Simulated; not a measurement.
Values are calculated unless marked as measured or tabulated.
Task: Rn LXXVI, configuration [Ne] 3s1. Code: a radial shooting solver on a logarithmic mesh with Libxc functionals. Model: scalar-relativistic Kohn-Sham, BLYP, spin-polarised, spherical densities, finite nucleus; open shells are filled with parallel spins first (spin-orbit coupling, left out, can overturn this in heavy ions); Fermi nuclear charge, rms radius 5.6915 fm. Some entries of the table are withheld. Estimate them.

orbital,occ.,eigenvalue (hartree),<r^2> (bohr^2)
1s up,1,-3889.699,0.0003147
1s down,1,-3889.488,0.0003147
2s up,1,-912.8467,0.004620
2s down,1,-912.6243,0.004617
2p up,3,-814.4725,0.003963
2p down,3,-814.2660,0.003960
3s up,1,(1),0.02572
3s down,0,(2),0.02578

Result: 
(1) 3s up eigenvalue (hartree): -376.9583
(2) 3s down eigenvalue (hartree): -375.8071

The calculation behind this took 0.08 s on one thread (processor not recorded).
